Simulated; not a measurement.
Geometry (Å), basis def2-TZVPD:
```xyz
4

Sb     0.07980     0.06387     0.02721
F     -1.36203    -1.09010    -0.46434
F     -0.74204     1.85001     0.17766
F      1.65187    -1.12182     0.13252
```

Output of a run of the program:

```
WARN dft: RAYON_NUM_THREADS=1 ignored (pool sized by the plan → 1); use --threads N
Functional definition: revPBE
integrals: 0.08 GiB planned
1004 factors; their error is unknown
mean field: 0.75 GiB planned
mean field evaluation 1: about -14684.5613 eV, gradient 4.3e1 eV
mean field evaluation 2: about -14643.7536 eV, gradient 1.2e2 eV
mean field evaluation 4: about -14690.1043 eV, gradient 4.0e0 eV
mean field evaluation 8: about -14690.1536 eV, gradient 1.6e-1 eV
mean field evaluation 16: about -14690.1536 eV, gradient 1.4e-5 eV
mean field -14690.15364924 eV, -539.8531892659 hartree, gradient 1.4e-5 eV, S^2 2.003013; 0 other end points of the search recorded, 0 dependent functions left out
the calculation of the forces begins
reference -14690.15372154 eV, -539.8531919227 hartree; 26, 24 occupied and 150, 152 virtual orbitals, 1004 factors
Total energy: -14690.15372154 eV, -539.8531919227 hartree
Atom 0 at     0.079800     0.063868     0.027206 Å, force     0.254960     0.204058     0.086921 eV/Å
Atom 1 at    -1.362031    -1.090104    -0.464344 Å, force    -0.451167    -0.361092    -0.153812 eV/Å
Atom 2 at    -0.742037     1.850008     0.177662 Å, force    -0.164397     0.404390     0.038396 eV/Å
Atom 3 at     1.651866    -1.121825     0.132517 Å, force     0.360604    -0.247356     0.028495 eV/Å
Dipole moment:     0.147884     0.118359     0.050417 e Å
```

### Question
Write an input that produces this run.

### Answer
Several could match; the one computed here: 
Input:
```yaml
crystal:
  periodic: [false, false, false]
  atoms:
    - {symbol: Sb, position_ang: [0.07980027, 0.06386829, 0.02720555]}
    - {symbol: F, position_ang: [-1.36203063, -1.09010362, -0.46434421]}
    - {symbol: F, position_ang: [-0.74203676, 1.85000802, 0.17766240]}
    - {symbol: F, position_ang: [1.65186583, -1.12182472, 0.13251701]}
basis:
  gaussian:
    orbitals: def2-TZVPD
hamiltonian:
  xc: {name: revPBE}
magnetization: {spin_polarized: true, initial_magnetization: 2}
output: {forces: true}
```
